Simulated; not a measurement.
Species: Pd3+. Configuration: [Ar] 3d10 4p6 4d7 4f2 (not the ground configuration). Calculated with a radial shooting solver on a logarithmic mesh with Libxc functionals: non-relativistic Kohn-Sham, TPSS, spin-unpolarised, spherical densities, point nucleus; meta-GGA in the generalised Kohn-Sham scheme; relativity is left out, which matters for an element this heavy.

Normalised radial functions P(r) = r R(r), r in bohr:

r	4s	4p
0.002261	0.0761	0.0022
0.003015	0.0979	0.0039
0.004054	0.1252	0.0069
0.005407	0.1563	0.0119
0.007211	0.1904	0.0203
0.009695	0.2251	0.0347
0.01293	0.2515	0.0573
0.01739	0.2598	0.0933
0.02319	0.2338	0.1448
0.03093	0.1572	0.2143
0.04158	0.0148	0.2992
0.05546	-0.1736	0.3756
0.07456	-0.3619	0.4058
0.09945	-0.4363	0.3303
0.1326	-0.2928	0.1068
0.1783	0.0991	-0.2481
0.2378	0.5301	-0.5587
0.3172	0.6557	-0.5906
0.4265	0.2186	-0.1782
0.5688	-0.5601	0.5031
0.7648	-1.1469	1.0571
1.02	-1.1161	1.1058
1.361	-0.6687	0.7433
1.829	-0.2398	0.3169
2.44	-0.0503	0.0841
3.254	-0.0054	0.0123
4.375	-0.0002	0.0008
5.835	0.0000	0.0000
7.845	0.0000	0.0000
10.46	0.0000	0.0000

4s (empty): eigenvalue -137.47 eV, 3 radial nodes at r = 0.0426, 0.167, 0.465 bohr, <r> = 0.950 bohr, 90 % of the charge inside 1.37 bohr. 4p: eigenvalue -106.74 eV, 2 radial nodes at r = 0.146, 0.462 bohr, <r> = 1.01 bohr, 90 % of the charge inside 1.47 bohr.

Run time: the run behind this took 0.1 s (wall time) on one thread of Arm Neoverse V2. The host was shared with other jobs.
